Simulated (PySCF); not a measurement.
Job file and geometry (Å, from GFN2-xTB) of an NMR shielding run on SMILES FC(F)(F)[Si@@H]1CCCC[Se]1, C5H9F3SeSi, GIAO PBE0/pcSseg-1 NMR shielding, non-relativistic, gas phase in PySCF; density fitting, a coarse starting grid and PySCF grid level 2 are the driver's defaults:

```
$ OMP_NUM_THREADS=1 python probes_run.py task.json out

{"job": {"kind": "nmr", "xc": "PBE0", "basis": "pcSseg-1"}, "charge": 0, "multiplicity": 1}
F      3.717136     0.232798     0.913059
C      2.870493     0.720735    -0.012982
F      3.222630     2.003579    -0.210072
F      3.149108     0.068814    -1.157287
Si     1.028067     0.534411     0.547272
C      0.395570    -1.187512     0.066246
C     -1.118871    -1.277019     0.253772
C     -1.901315    -0.299858    -0.623909
C     -1.856219     1.149621    -0.168678
Se    -0.150156     2.086696    -0.565677
H      1.070833     0.732802     2.003261
H      0.874463    -1.962913     0.665284
H      0.639761    -1.398861    -0.978266
H     -1.366971    -1.094872     1.301888
H     -1.445429    -2.291310     0.011305
H     -1.547957    -0.370256    -1.655338
H     -2.951644    -0.604201    -0.617742
H     -2.020728     1.233594     0.905933
H     -2.618573     1.733004    -0.685532
```

Problem. What does the program print?

Solution. 
```
coarse grid: 77792 points
cycle   1  E = -3185.1904214125  dE =  3.091e-01  |g| = 1.089e+00  |ddm| = 4.099e+00
cycle   2  E = -3185.0517417461  dE =  1.387e-01  |g| = 1.356e+00  |ddm| = 1.191e+00
cycle   3  E = -3185.3349163840  dE = -2.832e-01  |g| = 1.783e-01  |ddm| = 7.839e-01
cycle   4  E = -3185.3394537787  dE = -4.537e-03  |g| = 4.255e-02  |ddm| = 1.269e-01
cycle   5  E = -3185.3396924792  dE = -2.387e-04  |g| = 1.419e-02  |ddm| = 3.987e-02
cycle   6  E = -3185.3397419024  dE = -4.942e-05  |g| = 2.818e-03  |ddm| = 1.396e-02
cycle   7  E = -3185.3397432626  dE = -1.360e-06  |g| = 9.542e-04  |ddm| = 3.353e-03
final grid: 164200 points
cycle   8  E = -3185.3396936802  dE =  1.428e-07  |g| = 1.440e-03  |ddm| = 3.590e-03
cycle   9  E = -3185.3396930663  dE =  6.139e-07  |g| = 2.174e-03  |ddm| = 3.689e-03
cycle  10  E = -3185.3396941916  dE = -1.125e-06  |g| = 1.276e-04  |ddm| = 2.104e-03
cycle  11  E = -3185.3396941954  dE = -3.776e-09  |g| = 1.875e-05  |ddm| = 1.309e-04
cycle  12  E = -3185.3396941955  dE = -6.548e-11  |g| = 4.737e-06  |ddm| = 2.148e-05
converged SCF energy = -3185.3396941955

GIAO shielding tensors (ppm)
atom      isotropic    diamagn.    paramagn.     s11        s22        s33       span
  0 F      245.205     471.635    -226.430    147.580    255.958    332.077    184.497
  1 C       49.331     255.735    -206.403     45.791     46.850     55.353      9.563
  2 F      247.017     471.605    -224.588    149.507    261.379    330.165    180.659
  3 F      250.222     474.528    -224.306    152.681    262.050    335.934    183.253
  4 Si     358.395     878.839    -520.444    331.775    356.160    387.251     55.475
  5 C      172.645     253.571     -80.926    162.010    172.524    183.401     21.392
  6 C      158.163     247.136     -88.972    149.207    154.898    170.385     21.178
  7 C      152.241     246.955     -94.714    140.011    155.914    160.797     20.786
  8 C      158.092     247.955     -89.862    141.112    157.842    175.323     34.211
  9 Se    1976.997    3001.473   -1024.477   1486.491   1971.348   2473.151    986.661
 10 H       26.411      28.082      -1.671     23.058     24.127     32.048      8.990
 11 H       30.484      30.617      -0.133     25.047     28.649     37.757     12.710
 12 H       30.525      31.715      -1.190     26.753     29.168     35.653      8.899
 13 H       30.299      30.970      -0.672     27.013     28.270     35.613      8.600
 14 H       29.394      29.789      -0.395     23.138     27.809     37.237     14.099
 15 H       30.022      30.528      -0.506     26.986     28.582     34.499      7.513
 16 H       29.543      28.852       0.691     23.536     27.857     37.236     13.700
 17 H       29.140      30.040      -0.900     23.343     27.440     36.637     13.295
 18 H       29.004      29.342      -0.338     21.868     27.591     37.554     15.686
```

Relativistic effects, spin–orbit coupling among them, are left out; they matter for Se and for the light atoms bonded to it.

Size and cost of the density-fitted run: 246 basis functions, 2.3 min wall time on 1 thread of an Arm Neoverse N1, shared host; peak memory 1.2 GiB.
